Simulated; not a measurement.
All-electron atom: Ba I in [Xe] 6s2 (the NIST ground configuration).

Method: scalar-relativistic Kohn-Sham, HCTH/407, spin-polarised, spherical densities, finite nucleus; Fermi nuclear charge, rms radius 4.8378 fm; computed with a radial shooting solver on a logarithmic mesh with Libxc functionals.

Energy parts (eV):
part                      energy
total                 -221505.82
kinetic                233787.08
electron-nucleus      -535882.97
Hartree                 86104.13
exchange-correlation    -5514.05

Orbitals (lengths in bohr, moments of r in powers of bohr):
| orbital | occ. | eigenvalue (eV) | <r^2> |
|---|---|---|---|
| 1s | 2 | -37246.73 | 0.0008892 |
| 2s | 2 | -5895.467 | 0.01421 |
| 2p | 6 | -5289.957 | 0.01129 |
| 3s | 2 | -1246.497 | 0.09731 |
| 3p | 6 | -1052.130 | 0.09728 |
| 3d | 10 | -769.6382 | 0.08359 |
| 4s | 2 | -245.4496 | 0.5111 |
| 4p | 6 | -182.6141 | 0.5799 |
| 4d | 10 | -91.2063 | 0.7382 |
| 5s | 2 | -34.1590 | 2.995 |
| 5p | 6 | -19.1346 | 4.125 |
| 6s | 2 | -3.2229 | 27.06 |

The highest occupied level is 6s at -3.223 eV. The density falls to 0.001 e/bohr^3 at r = 5.47 bohr. The electron density at the nucleus is 3.339e+05 e/bohr^3 (large components only).

Cost: the calculation behind this took 0.34 s of wall time on one thread (processor not recorded).
